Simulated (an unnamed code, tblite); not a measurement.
Removing an electron: AlMe2(OEt) (C4H11AlO). The state is a singlet with charge 0. Geometry: r2SCAN-D4/def2-SVP. The unnamed code, gas phase; energy differences of separate SCF runs; the oxidised species was run as a doublet alone.

Cartesian coordinates in Å:
```
Al -0.726 0.025 -0.839
C 0.020 -0.211 -2.630
H -0.037 -1.270 -2.940
H 1.088 0.061 -2.670
H -0.508 0.377 -3.400
C -2.468 0.833 -0.480
H -2.949 1.250 -1.380
H -2.390 1.646 0.264
H -3.166 0.094 -0.048
O 0.172 -0.535 0.475
C 0.948 -0.919 1.556
C 1.865 0.204 2.014
H 0.297 -1.229 2.399
H 1.558 -1.806 1.289
H 2.477 -0.112 2.875
H 2.543 0.506 1.200
H 1.276 1.086 2.314
```

The xTB rows come from tblite. Correlated methods freeze 10 core orbitals. The rows differ in basis, and correlated rows in double-zeta sets carry the largest basis error. In CCSD on the charge 1 doublet the largest single amplitude is 0.48, so its Hartree–Fock determinant may place the open shell otherwise than the density functionals do.

Estimate orbital energies and vertical ionisation energies at: GFN1-xTB; GFN2-xTB; PBE-D4/def2-TZVP; PBE0-D4/def2-TZVP; CCSD/def2-SVP; CCSD(T)/def2-SVP.


```json
{"level": "GFN1-xTB", "−HOMO (eV)": "10.81", "vertical IE (eV)": "13.53", "−LUMO (eV)": "5.86", "HOMO–LUMO gap (eV)": "4.95", "remarks": "–"}
{"level": "GFN2-xTB", "−HOMO (eV)": "9.82", "vertical IE (eV)": "12.70", "−LUMO (eV)": "5.56", "HOMO–LUMO gap (eV)": "4.27", "remarks": "–"}
{"level": "PBE-D4/def2-TZVP", "−HOMO (eV)": "5.76", "vertical IE (eV)": "8.51", "−LUMO (eV)": "0.73", "HOMO–LUMO gap (eV)": "5.03", "remarks": "–"}
{"level": "PBE0-D4/def2-TZVP", "−HOMO (eV)": "7.14", "vertical IE (eV)": "8.94", "−LUMO (eV)": "-0.06", "HOMO–LUMO gap (eV)": "7.19", "remarks": "–"}
{"level": "CCSD/def2-SVP", "−HOMO (eV)": "–", "vertical IE (eV)": "9.34", "−LUMO (eV)": "–", "HOMO–LUMO gap (eV)": "–", "remarks": "large T1 (0.062) (+1 doublet)"}
{"level": "CCSD(T)/def2-SVP", "−HOMO (eV)": "–", "vertical IE (eV)": "9.24", "−LUMO (eV)": "–", "HOMO–LUMO gap (eV)": "–", "remarks": "large T1 (0.062) (+1 doublet)"}
```

Run but left out: HF/def2-SVP, HF/def2-TZVP, MP2/def2-SVP (charge +1 doublet: a determinant that CCSD turns far, T1 0.062).  Raw xTB energy differences between charge states are shifted by several eV; the methods need an empirical correction for them.

Wall-clock times with 17 atoms in the input: PBE-D4/def2-TZVP single point in the unnamed code (2 runs), 2.5 to 5.5 s each on 4 threads; PBE0-D4/def2-TZVP single point in the unnamed code (2 runs), 6 to 9.5 s each on 4 threads; CCSD(T)/def2-SVP single point in the unnamed code (2 runs), 24 s to 2 min each on 4 threads. They ran on Arm Neoverse V2. The hosts were shared, so the times are rough. The unnamed code was a development build.
